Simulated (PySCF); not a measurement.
NMR problem set

PySCF 2.14.0 with density-fitted response routines calculation with shieldings: GIAO PBE0/pcSseg-1 and GFN2-xTB structure; relativity neglected, gas phase, rapidly exchanging positions averaged, one conformer.

Scale: ¹H, ¹³C vs TMS (reference shieldings calculated alike). Splittings of carbon signals by F and P are missing where no couplings were computed. Where no couplings were computed, multiplicities follow the n + 1 count of equivalent neighbours, and m marks all less simple cases (inequivalent or close neighbours, rings, F or P nearby). Acid and N–H amide carbonyl carbons lie up to 10 ppm further downfield in solution (hydrogen bonding). Shifts are as computed. Against solution values, carbons near 30 ppm lie about +3 ppm off and those near 130 ppm about +5 ppm. Of 1211 compounds with measured shifts, 218 miss one by over three times the rms of a fit or turn the order of signals round; such compounds aren't used in these exercises. OH and NH positions are gas-phase values without hydrogen bonding to other molecules.

Task: C9H9FN2. ¹H NMR (300 MHz, computed): δ 7.70 (d, 1H), 7.43 (m, 1H), 7.40 (m, 1H), 6.70 (m, 1H), 2.93 (q, 2H), 1.36 (t, 3H). ¹³C{¹H} NMR (computed): δ 159.3 (C), 158.2 (C), 151.7 (C), 128.3 (CH), 119.3 (CH), 105.3 (CH), 98.2 (CH), 27.7 (CH2), 20.3 (CH3). Identify the compound.

Result: `InChI=1S/C9H9FN2/c1-2-7-6-12-8(10)4-3-5-9(12)11-7/h3-6H,2H2,1H3`. The formula gives 6 degrees of unsaturation (2 rings in the answer). 9 carbon signals for 9 carbons: no two carbons are equivalent. Carbon types of the structure: 3 × C, 4 × CH, 1 × CH2, 1 × CH3, which accounts for all hydrogens. δC 159.3: substituted aromatic carbon next to a ring nitrogen. δC 158.2: aromatic carbon bearing fluorine; the electronegative substituent deshields the carbon that carries it. δC 128.3, 119.3, 98.2: aromatic CH. δC 105.3: aromatic CH next to a ring nitrogen.

The shifts were computed for this structure.

Task: C7H9OPSi. ¹H NMR (500 MHz, computed): δ 7.69 (m, 1H), 7.68 (m, 1H), 7.60 (m, 1H), 6.61 (m, 1H), 5.74 (m, 1H), 5.66 (m, 1H), 4.32 (m, 3H). ¹³C{¹H} NMR (computed): δ 211.7 (C), 153.4 (CH), 152.6 (CH), 147.8 (CH), 135.8 (C), 125.0 (CH2), 122.2 (CH). What is it?

Result: `C=C/C([SiH3])=P/c1ccoc1`. 7 carbon signals for 7 carbons: no two carbons are equivalent. Carbon types of the structure: 2 × C, 4 × CH, 1 × CH2, leaving 3 H on heteroatoms. δC 153.4: alkene CH; an sp2 carbon of a C=C bond. δC 152.6, 147.8: aromatic CH next to the ring oxygen. δC 135.8: substituted aromatic carbon. δC 125.0: terminal =CH2 carbon; an sp2 carbon of a C=C bond.

This is the structure that produced the data.

Task: C8H7NO. ¹H NMR (400 MHz, computed): δ 7.72 (d, 1H), 6.17 (br, 1H), 3.24 (d, 1H), 2.92 (s, 1H), 2.03 (s, 3H). ¹³C{¹H} NMR (computed): δ 170.0 (C), 134.0 (C), 110.5 (CH), 97.8 (CH), 91.4 (CH), 85.5 (C), 83.7 (C), 26.6 (CH3). What is it?

Result: SMILES C#C/C=C(\C#C)NC(C)=O. The formula gives 6 degrees of unsaturation (no ring in the answer). 8 carbon signals for 8 carbons: no two carbons are equivalent. Carbon types of the structure: 4 × C, 3 × CH, 1 × CH3, leaving 1 H on heteroatoms. δC 170.0: amide carbonyl carbon; lone-pair donation from the attached heteroatom keeps it upfield of a ketone carbonyl. δC 134.0: alkene carbon bearing nitrogen; as expected for a trigonal carbon in a double bond. δC 97.8, 91.4: terminal alkyne carbon; sp carbons lie upfield of alkene carbons because the cylindrical π system leaves one tensor component strongly shielded. δC 85.5, 83.7: alkyne carbon; sp carbons lie upfield of alkene carbons because the cylindrical π system leaves one tensor component strongly shielded.

The data come from this structure; uniqueness wasn't tested.

Run times: 3 timed runs behind this (PBE0/pcSseg-1 NMR shielding; inputs of 17 to 21 atoms) needed 73 s to 2.9 min of wall time each, on one thread of various Arm Neoverse and Intel Xeon processors. The hosts were shared with other jobs, which can slow a run.
